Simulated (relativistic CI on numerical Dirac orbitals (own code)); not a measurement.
A reference radial Dirac CI calculation of Po gave the lowest total energy -22185.27081 Ha in 65 SCF steps, from this input:

```
atom Po  Z=84  charge=0  electrons=84
nucleus A=209  rms_radius_fm=5.5628
hamiltonian dirac-coulomb  breit=on  qed=on  c_scale=1
orbitals kli  potential=per-configuration
slater_scale 1
correlation none
mixing on
grid step=0.0125 r_max=323.6
scf mixing=0.4 start=green max_iterations=150 tolerance=2e-08 node_fill=0.05
configurations
  [Xe] 4f14 5d10 6s2 6p4
  [Xe] 4f14 5d10 6s2 6p3 6d
  [Xe] 4f14 5d10 6s2 6p3 7s
  [Xe] 4f14 5d10 6s 6p5
  [Xe] 4f14 5d10 6s2 6p3 7p
end
```

One setting was then changed, and the output read:

```
SCF 1: [Xe] 4f14 5d10 6s2 6p4
 iter      energy (Ha)   residual   last orbital (Ha)
    1    -21001.378962   1.45e+00     -0.38137
    2    -21007.512802   3.97e-01     -0.26626
    3    -21007.889524   1.81e-01     -0.28891
    4    -21007.956061   2.09e-02     -0.32673
    5    -21007.952852   1.26e-02     -0.31954
    6    -21007.954951   8.82e-04     -0.32179
    7    -21007.955110   7.20e-04     -0.32179
    8    -21007.955033   7.51e-06     -0.32174
    9    -21007.955032   9.12e-06     -0.32173
   10    -21007.955033   2.21e-07     -0.32173
   11    -21007.955033   5.16e-08     -0.32173
   12    -21007.955033   3.54e-09     -0.32173
SCF 2: [Xe] 4f14 5d10 6s2 6p3 6d
 iter      energy (Ha)   residual   last orbital (Ha)
    1    -21001.408692   1.40e+00     -0.06299
    2    -21007.242721   3.98e-01     -0.05896
    3    -21007.639135   1.79e-01     -0.06162
    4    -21007.702628   4.47e-02     -0.06338
    5    -21007.701529   6.09e-03     -0.06200
    6    -21007.702545   9.30e-04     -0.06188
    7    -21007.702739   1.90e-04     -0.06175
    8    -21007.702759   4.50e-05     -0.06174
    9    -21007.702746   7.50e-05     -0.06173
   10    -21007.702755   1.31e-06     -0.06173
   11    -21007.702755   2.61e-07     -0.06173
   12    -21007.702755   2.20e-08     -0.06173
   13    -21007.702755   9.53e-09     -0.06173
SCF 3: [Xe] 4f14 5d10 6s2 6p3 7s
 iter      energy (Ha)   residual   last orbital (Ha)
    1    -21001.445366   1.40e+00     -0.11855
    2    -21007.289682   3.98e-01     -0.10634
    3    -21007.685052   1.78e-01     -0.10754
    4    -21007.750260   3.21e-02     -0.10942
    5    -21007.747387   8.56e-03     -0.10780
    6    -21007.748927   7.82e-04     -0.10773
    7    -21007.749055   3.31e-04     -0.10764
    8    -21007.749015   2.58e-05     -0.10764
    9    -21007.749010   3.51e-05     -0.10763
   10    -21007.749015   1.74e-06     -0.10763
   11    -21007.749015   2.70e-07     -0.10763
   12    -21007.749015   1.07e-08     -0.10763
SCF 4: [Xe] 4f14 5d10 6s 6p5
 iter      energy (Ha)   residual   last orbital (Ha)
    1    -21001.155080   1.43e+00     -0.38137
    2    -21007.161708   3.97e-01     -0.26691
    3    -21007.540601   1.83e-01     -0.29294
    4    -21007.607647   2.85e-02     -0.32733
    5    -21007.605640   6.84e-03     -0.32202
    6    -21007.607065   1.86e-03     -0.32288
    7    -21007.607055   5.84e-04     -0.32268
    8    -21007.606996   3.53e-05     -0.32271
    9    -21007.606991   2.49e-05     -0.32269
   10    -21007.606994   3.31e-07     -0.32270
   11    -21007.606994   1.57e-07     -0.32270
   12    -21007.606994   3.16e-09     -0.32270
SCF 5: [Xe] 4f14 5d10 6s2 6p3 7p
 iter      energy (Ha)   residual   last orbital (Ha)
    1    -21001.420032   1.39e+00     -0.07944
    2    -21007.255006   3.98e-01     -0.07267
    3    -21007.651298   1.78e-01     -0.07253
    4    -21007.717006   2.91e-02     -0.07320
    5    -21007.713731   9.39e-03     -0.07287
    6    -21007.715410   8.40e-04     -0.07290
    7    -21007.715493   3.25e-04     -0.07291
    8    -21007.715457   2.99e-05     -0.07291
    9    -21007.715452   3.16e-05     -0.07291
   10    -21007.715455   4.86e-07     -0.07291
   11    -21007.715455   3.18e-07     -0.07291
   12    -21007.715455   3.76e-09     -0.07291
orbital energies (Ha): 5s -5.3741  5p1/2 -3.9431  5p3/2 -3.7488  5d3/2 -1.4654  5d5/2 -1.4341  6s -0.6200  6p1/2 -0.3385  6p3/2 -0.3217
configuration averages (Ha): Dirac-Coulomb, Breit, QED
  6s2 6p4                     -21007.955033    6.173945   10.138969
  6s2 6p3 6d                  -21007.702755    6.173847   10.138997
  6s2 6p3 7s                  -21007.749015    6.173866   10.139057
  6s 6p5                      -21007.606994    6.173965   10.138356
  6s2 6p3 7p                  -21007.715455    6.173870   10.139011
levels: no., configuration, term, J, E (cm-1), weight
   1 6s2 6p4                3P   2                0.0  0.97
   2 6s2 6p4                3P   1             2739.6  1.00
   3 6s2 6p4                3P   0             3339.0  0.97
   4 6s2 6p4                1D   2            10702.3  0.97
   5 6s2 6p4                1S   0            24219.0  0.97
   6 6s2 6p3 7s             5S*  2            35656.9  0.98
   7 6s2 6p3 7s             3S*  1            38906.3  0.97
   8 6s2 6p3 7p             5P   1            43456.1  0.98
   9 6s2 6p3 7p             5P   2            43508.7  0.97
  10 6s2 6p3 7p             5P   3            43633.7  0.98
  11 6s2 6p3 7p             3P   1            44905.6  0.97
  12 6s2 6p3 7p             3P   2            45000.8  0.97
  13 6s2 6p3 7p             3P   0            45030.1  0.99
  14 6s2 6p3 6d             5D*  2            45122.2  0.98
lowest total energy -20991.669672 Ha
end: converged
```

(1) Which setting was changed?
A. Slater scale
B. end of the grid
C. speed of light
D. charge

Answers

(1) C. The speed of light × 2.
